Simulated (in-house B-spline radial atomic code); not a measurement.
Ionisation energies along the 51-electron series, configuration [Kr] 4d10 4f5, as differences of self-consistent energies. NIST's values go from ground level to ground level; the uncertainty of those that are theory runs from under 0.1 % in few-electron ions to several per cent in heavy many-electron ones. Computed with an all-electron radial atomic-structure program (B-spline basis): non-relativistic Hartree-Fock, average of the configuration, point nuclei.

This level leaves out relativity, spin-orbit splitting included, which matters for heavy ions.

| ion | configuration after | ionisation energy (eV) | IE/(q+1)² (eV) | -ε less Coulomb ΔSCF (eV) | tabulated value (eV) | computed minus tabulated (eV) |
| --- | --- | --- | --- | --- | --- | --- |
| Bi32+ | [Kr] 4d10 4f4 | 1239.9 | 1.1385 | 2.8207 | 1250 | -10.1 |
| Po33+ | [Kr] 4d10 4f4 | 1309.7 | 1.133 | 2.8345 | 1320 | -10.3 |
| At34+ | [Kr] 4d10 4f4 | 1381.3 | 1.1276 | 2.8476 | 1380 | 1.3 |
| Rn35+ | [Kr] 4d10 4f4 | 1454.6 | 1.1224 | 2.8601 | 1460 | -5.4 |
| Fr36+ | [Kr] 4d10 4f4 | 1529.7 | 1.1174 | 2.8722 | 1530 | -0.3 |
| Ra37+ | [Kr] 4d10 4f4 | 1606.4 | 1.1125 | 2.8837 | 1610 | -3.6 |
| Ac38+ | [Kr] 4d10 4f4 | 1685.0 | 1.1078 | 2.8948 | 1680 | 5.0 |
| Th39+ | [Kr] 4d10 4f4 | 1765.2 | 1.1033 | 2.9055 | 1760 | 5.2 |
| Pa40+ | [Kr] 4d10 4f4 | 1847.2 | 1.0989 | 2.9158 | 1830 | 17.2 |
| U41+ | [Kr] 4d10 4f4 | 1930.9 | 1.0946 | 2.9257 | 1910 | 20.9 |
| Np42+ | [Kr] 4d10 4f4 | 2016.4 | 1.0905 | 2.9352 | 1990 | 26.4 |
| Pu43+ | [Kr] 4d10 4f4 | 2103.5 | 1.0865 | 2.9444 | 2070 | 33.5 |
| Am44+ | [Kr] 4d10 4f4 | 2192.4 | 1.0827 | 2.9533 | 2160 | 32.4 |

Timing: 26 timed runs behind this needed 0.05 to 0.24 s of wall time each (median 0.08 s), on one thread (processor not recorded).
